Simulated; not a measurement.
Tuning the range parameter of LC-ωPBE so that −HOMO meets the ionisation energy; basis def2-SVP. System: (Me2In-mu-CCH)2 (C₈H₁₄In₂). Charge 0, multiplicity 1. Geometry: PBE-D4/def2-SVP. The ionised state is a doublet.

Geometry of the singlet:

Cartesian coordinates in Å:
```
In -0.371 -1.536 0.442
C -0.932 -1.559 2.539
C -0.135 -2.874 -1.251
C 1.609 -0.264 0.414
C 2.789 -0.488 0.728
In 0.371 1.538 -0.442
C 0.138 2.857 1.267
C 0.929 1.603 -2.540
C -1.604 0.263 -0.435
C -2.790 0.445 -0.752
H -0.822 -0.534 2.939
H -1.985 -1.883 2.648
H -0.275 -2.246 3.105
H -1.091 -3.385 -1.473
H 0.172 -2.274 -2.128
H 0.645 -3.629 -1.033
H 3.819 -0.685 1.002
H -0.235 2.259 2.120
H -0.588 3.660 1.037
H 1.113 3.308 1.535
H 0.233 2.257 -3.099
H 0.874 0.576 -2.947
H 1.962 1.986 -2.649
H -3.826 0.604 -1.028
```

In the def2 sets In takes a core potential; there is no spin–orbit coupling.

```tsv
ω (1/bohr)	HOMO (eV)	LUMO (eV)	vertical IE (eV)	HOMO + IE (eV)
0.1	-7.33	-0.40	8.10	0.77
0.15	-7.92	0.08	8.33	0.42
0.2	-8.41	0.44	8.60	0.20
```

Question: Estimate the row for 0.3 bohr⁻¹.

Answer: 
```tsv
ω (1/bohr)	HOMO (eV)	LUMO (eV)	vertical IE (eV)	HOMO + IE (eV)
0.3	-9.16	0.91	9.05	-0.11
```

Question: Where does the tuning condition hold?

Answer: Near ω = 0.26 bohr⁻¹, by linear interpolation.

Timing: 8 timed runs behind this (inputs of 24 atoms) needed 3.5 to 4.8 s of wall time each (median 4.7 s), on one NVIDIA H100 GPU, with 2 threads of AMD EPYC 7R13. Launch command: `dft run in.yaml --threads 2 --pin off --events-out ev --progress --plain --max-ram 22528MiB --backend cuda --devices 0, --max-vram 18GiB`. The hosts and some GPUs were shared, and the program was a development build.
